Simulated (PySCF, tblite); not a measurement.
Isomers of C5H9F3OP2, one GFN2-xTB conformer each. Single-point energies are computed at PBE0/pcSseg-1 (PySCF, gas phase, no added dispersion term), electronic only.

| SMILES | GFN2-xTB relative energy (kJ/mol) |
| --- | --- |
| O=[PH]1CCP(C(F)(F)F)CC1 | 0.0 |
| OCCC/P=P\CC(F)(F)F | 205.1 |
| O=P1(C(F)(F)F)CCPCC1 | 11.0 |

Conformers: `[O:1]=[PH:2]1[CH2:3][CH2:4][P:5]([C:6]([F:7])([F:8])[F:9])[CH2:10][CH2:11]1` with O1–P2–C3–C4 -64°, P2–C3–C4–P5 -70°, C3–C4–P5–C6 168°, C4–P5–C10–C11 -71°; `[OH:1][CH2:2][CH2:3][CH2:4]/[P:5]=[P:6]\[CH2:7][C:8]([F:9])([F:10])[F:11]` with H–O1–C2–C3 -69°, O1–C2–C3–C4 70°, C2–C3–C4–P5 65°, C3–C4–P5–P6 -160°, P5–P6–C7–C8 94°; `[O:1]=[P:2]1([C:3]([F:4])([F:5])[F:6])[CH2:7][CH2:8][PH:9][CH2:10][CH2:11]1` with O1–P2–C7–C8 172°, P2–C7–C8–P9 -57°, C7–C8–P9–C10 61°, C8–P9–C10–C11 -61°.

Q: What does PBE0/pcSseg-1 give for the same structures?

A: 
```tsv
SMILES	PBE0/pcSseg-1 E (Eh)	PBE0/pcSseg-1 (kJ/mol)	GFN2-xTB (kJ/mol)	point group
O=P1(C(F)(F)F)CCPCC1	-1252.50525	0.0	11.0	Cs
O=[PH]1CCP(C(F)(F)F)CC1	-1252.50315	5.5	0.0	Cs
OCCC/P=P\CC(F)(F)F	-1252.46364	109.2	205.1	C1
```

GFN2-xTB puts O=[PH]1CCP(C(F)(F)F)CC1 lowest instead; measured from each level's own lowest isomer, the values differ by up to 95.9 kJ/mol (OCCC/P=P\CC(F)(F)F: 205.1 against 109.2). As drawn, the lowest has a P=O bond, which the highest lacks; the highest has an O–H bond, which the lowest lacks. Neighbours about 10 kJ/mol apart or less (O=P1(C(F)(F)F)CCPCC1 and O=[PH]1CCP(C(F)(F)F)CC1) can change places with a better method, another conformer or zero-point energy.

Q: Which frontier levels, dipoles and rotational constants go with these structures?

A: 
```json
{"SMILES": "O=P1(C(F)(F)F)CCPCC1", "HOMO (eV, PBE0/pcSseg-1)": "-7.48", "LUMO (eV)": "0.28", "dipole (D)": "3.41", "A, B, C (MHz)": "1308, 632.4, 608.5"}
{"SMILES": "O=[PH]1CCP(C(F)(F)F)CC1", "HOMO (eV, PBE0/pcSseg-1)": "-7.75", "LUMO (eV)": "-0.08", "dipole (D)": "3.79", "A, B, C (MHz)": "1698, 505.6, 483.0"}
{"SMILES": "OCCC/P=P\\CC(F)(F)F", "HOMO (eV, PBE0/pcSseg-1)": "-7.59", "LUMO (eV)": "-2.98", "dipole (D)": "3.15", "A, B, C (MHz)": "1084, 533.5, 411.4"}
```

Q: What happens when harmonic zero-point energies from GFN2-xTB frequencies are added?

A: 
```tsv
SMILES	ZPE (kJ/mol)	electronic (kJ/mol)	with ZPE (kJ/mol)
O=P1(C(F)(F)F)CCPCC1	360.1	0.0	0.0
O=[PH]1CCP(C(F)(F)F)CC1	360.9	5.5	6.3
OCCC/P=P\CC(F)(F)F	366.7	109.2	115.8
```

The zero-point energies span 6.6 kJ/mol. The order is unchanged.

Q: As an exercise, what shares would exp(−E/RT) give at 298.15 K from these electronic energies alone (no entropy, no degeneracies)?

A: RT = 2.479 kJ/mol: O=P1(C(F)(F)F)CCPCC1 90.2 %, O=[PH]1CCP(C(F)(F)F)CC1 9.8 %, OCCC/P=P\CC(F)(F)F under 0.1 %.

Wall times with 20 atoms in the input, where recorded: PBE0/pcSseg-1 NMR shielding in PySCF (3 runs), 59 to 73 s each. They ran on one thread of Arm Neoverse V1 (where recorded). The times give a sense of scale. Some hosts were shared with other jobs, which can slow a run.
